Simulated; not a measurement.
Species: Bk11+. Configuration: [Hg] 5f4 6p2. All-electron calculation, Dirac Kohn-Sham, PBE, spin-unpolarised, spherical densities, finite nucleus; open shells are shared between the two j in proportion to 2j + 1; Fermi nuclear charge, rms radius 5.82 fm (estimated from 0.836 A^(1/3) + 0.57 fm). Program: a radial shooting solver on a logarithmic mesh with Libxc functionals.

Spin-orbit splittings of the eigenvalues, e(l+1/2) - e(l-1/2), with zeta = 2 splitting/(2l+1) and mean radii in bohr:

shell  occ.  splitting (eV)  zeta (eV)  <r> j=l-1/2  <r> j=l+1/2
2p        6            4996       3331      0.04177      0.05270
3p        6            1167      778.1       0.1271       0.1466
3d       10           229.3      91.74       0.1260       0.1317
4p        6           312.7      208.5       0.2908       0.3286
4d       10           56.45      22.58       0.3231       0.3341
4f       14           15.38      4.395       0.3184       0.3237
5p        6           80.05      53.37       0.6179       0.6941
5d       10           12.38      4.953       0.7546       0.7786
5f        4           2.236     0.6389       0.9544       0.9679
6p        2           20.13      13.42        1.271        1.407

Run time: the calculation behind this needed 0.18 s (wall time) on one thread (processor not recorded).
